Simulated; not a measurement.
The chlorine ion Cl3+, configuration [Ne] 3s2 3p1.75 4f0.25 (fractional occupations, a model configuration). Method: scalar-relativistic Kohn-Sham, r2SCAN, spin-polarised, spherical densities, finite nucleus; open shells are filled with parallel spins first; meta-GGA in the generalised Kohn-Sham scheme; Fermi nuclear charge, rms radius 3.3654 fm; computed with a radial shooting solver on a logarithmic mesh with Libxc functionals.

Normalised radial functions P(r) = r R(r), r in bohr:

r         2p down    3s up    3p up
0.003372   0.0019   0.0444   0.0006
0.004426   0.0031   0.0571   0.0011
0.00581    0.0053   0.0731   0.0018
0.007626   0.0089   0.0927   0.0031
0.01001    0.0149   0.1164   0.0052
0.01324    0.0252   0.1450   0.0087
0.01739    0.0417   0.1762   0.0144
0.02282    0.0684   0.2085   0.0237
0.02995    0.1108   0.2380   0.0383
0.03932    0.1762   0.2580   0.0608
0.0516     0.2740   0.2582   0.0944
0.06774    0.4139   0.2260   0.1422
0.08891    0.6025   0.1486   0.2058
0.1167     0.8370   0.0190   0.2827
0.1532     1.0984  -0.1546   0.3632
0.2011     1.3409  -0.3372   0.4252
0.266      1.4993  -0.4655   0.4335
0.3492     1.4908  -0.4503   0.3468
0.4583     1.2907  -0.2419   0.1408
0.6016     0.9410   0.1383  -0.1703
0.7897     0.5529   0.5790  -0.5254
1.036      0.2481   0.8943  -0.8065
1.361      0.0813   0.9301  -0.8894
1.786      0.0174   0.6908  -0.7325
2.344      0.0022   0.3568  -0.4380
3.077      0.0001   0.1183  -0.1796
4.071      0.0000   0.0220  -0.0449
5.343      0.0000   0.0022  -0.0065
7.014      0.0000   0.0001  -0.0004
9.206      0.0000   0.0000  0.0000
12.08      0.0000   0.0000  0.0000
15.86      0.0000   0.0000  0.0000

2p down: eigenvalue -242.42 eV, 0 radial nodes, <r> = 0.405 bohr, 90 % of the charge inside 0.670 bohr. 3s up: eigenvalue -63.291 eV, 2 radial nodes at r = 0.121, 0.550 bohr, <r> = 1.39 bohr, 90 % of the charge inside 2.05 bohr. 3p up: eigenvalue -48.622 eV, 1 radial node at r = 0.523 bohr, <r> = 1.50 bohr, 90 % of the charge inside 2.25 bohr.

Time and hardware: the run behind this took 0.15 s of wall time on one thread (processor not recorded).
